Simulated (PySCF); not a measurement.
C4H10O. Atoms are numbered in the order given.

```xyz
15

C     -0.2951     2.5161     0.0000
C      0.5274     1.2273     0.0000
C     -0.3372    -0.0351     0.0000
C      0.4743    -1.3210     0.0000
O     -0.4284    -2.4133     0.0000
H     -0.9447     2.5716     0.8890
H      0.3524     3.4070     0.0000
H     -0.9447     2.5716    -0.8890
H      1.1924     1.2156    -0.8824
H      1.1924     1.2156     0.8824
H     -0.9987    -0.0431    -0.8837
H     -0.9987    -0.0431     0.8837
H      1.1352    -1.3415    -0.8916
H      1.1352    -1.3415     0.8916
H      0.0900    -3.2304     0.0000
```
Charge 0, spin multiplicity 1.

Coordinates come from a TPSSh-D3(BJ)/def2-SVP optimisation. The values are those of a single conformer.

Calculation: PBE/def2-TZVP (PySCF).

ESP charges are fitted to the potential on shells at 1.4 to 2.0 van der Waals radii. Atomic charges (e):

```json
[
 {"atom": "C1", "meta-Löwdin": "-0.34", "Löwdin": "-0.32", "ESP fit": "-0.42", "IAO": "-0.42", "Mulliken": "-0.34"},
 {"atom": "C2", "meta-Löwdin": "-0.19", "Löwdin": "-0.30", "ESP fit": "0.13", "IAO": "-0.25", "Mulliken": "-0.18"},
 {"atom": "C3", "meta-Löwdin": "-0.20", "Löwdin": "-0.28", "ESP fit": "0.10", "IAO": "-0.26", "Mulliken": "-0.15"},
 {"atom": "C4", "meta-Löwdin": "0.00", "Löwdin": "-0.38", "ESP fit": "0.14", "IAO": "-0.05", "Mulliken": "-0.07"},
 {"atom": "O5", "meta-Löwdin": "-0.53", "Löwdin": "-0.03", "ESP fit": "-0.64", "IAO": "-0.55", "Mulliken": "-0.40"},
 {"atom": "H6", "meta-Löwdin": "0.11", "Löwdin": "0.12", "ESP fit": "0.09", "IAO": "0.14", "Mulliken": "0.11"},
 {"atom": "H7", "meta-Löwdin": "0.11", "Löwdin": "0.12", "ESP fit": "0.11", "IAO": "0.14", "Mulliken": "0.12"},
 {"atom": "H8", "meta-Löwdin": "0.11", "Löwdin": "0.12", "ESP fit": "0.09", "IAO": "0.14", "Mulliken": "0.11"},
 {"atom": "H9", "meta-Löwdin": "0.10", "Löwdin": "0.14", "ESP fit": "-0.02", "IAO": "0.13", "Mulliken": "0.09"},
 {"atom": "H10", "meta-Löwdin": "0.10", "Löwdin": "0.14", "ESP fit": "-0.02", "IAO": "0.13", "Mulliken": "0.09"},
 {"atom": "H11", "meta-Löwdin": "0.11", "Löwdin": "0.14", "ESP fit": "0.02", "IAO": "0.14", "Mulliken": "0.09"},
 {"atom": "H12", "meta-Löwdin": "0.11", "Löwdin": "0.14", "ESP fit": "0.02", "IAO": "0.14", "Mulliken": "0.09"},
 {"atom": "H13", "meta-Löwdin": "0.09", "Löwdin": "0.11", "ESP fit": "-0.01", "IAO": "0.11", "Mulliken": "0.08"},
 {"atom": "H14", "meta-Löwdin": "0.09", "Löwdin": "0.11", "ESP fit": "-0.01", "IAO": "0.11", "Mulliken": "0.08"},
 {"atom": "H15", "meta-Löwdin": "0.33", "Löwdin": "0.17", "ESP fit": "0.41", "IAO": "0.35", "Mulliken": "0.29"}
]
```

Give the Mayer and Wiberg (Löwdin basis) orders of the bonds. (The exact figures need the calculation; the answer reports its results.)


```csv
bond,Mayer,Wiberg
C1–C2,1.02,1.30
C2–C3,1.00,1.22
C3–C4,1.01,1.25
C4–O5,1.13,1.60
C1–H6,0.97,0.91
C1–H7,0.97,0.91
C1–H8,0.97,0.91
C2–H9,0.95,0.84
C2–H10,0.95,0.84
C3–H11,0.95,0.84
C3–H12,0.95,0.84
C4–H13,0.95,0.88
C4–H14,0.95,0.88
O5–H15,0.90,1.03
```
